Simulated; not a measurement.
Results of a calculation; reference values are marked as such.
Am IV, configuration [Rn] 5f6. Level of theory: scalar-relativistic Kohn-Sham, revPBE, spin-polarised, spherical densities, point nucleus; open shells are filled with parallel spins first (spin-orbit coupling, left out, can overturn this in heavy ions) (a radial shooting solver on a logarithmic mesh with Libxc functionals).

Normalised radial functions P(r) = r R(r), r in bohr:

```
   r/bohr * 6s up (the largest magnitude, 1.04, reaches the edge; | marks zero)
0.0006116                             |*
0.0008222                             | *
 0.001105                             | *
 0.001474                             | *
 0.001982                             |  *
 0.002644                             |  *
 0.003555                             |  *
 0.004779                             |   *
 0.006374                             |  *
  0.00857                             |  *
  0.01143                             |*
  0.01537                             *
  0.02066                          *  |
  0.02756                        *    |
  0.03705                        *    |
  0.04941                          *  |
  0.06644                             | *
  0.08932                             |      *
   0.1191                             |     *
   0.1602                            *|
   0.2136                   *         |
   0.2872                      *      |
   0.3862                             |      *
    0.515                             |              *
   0.6925                             |   *
   0.9236            *                |
    1.242  *                          |
    1.669        *                    |
    2.227                    *        |
    2.994                           * |
    3.993                             *
    5.368                             *
```

6s up: eigenvalue -79.030 eV, 5 radial nodes at r = 0.0145, 0.0600, 0.154, 0.339, 0.731 bohr, <r> = 1.36 bohr, 90 % of the charge inside 1.93 bohr.

The calculation behind this needed 0.36 s of wall time on one thread (processor not recorded).
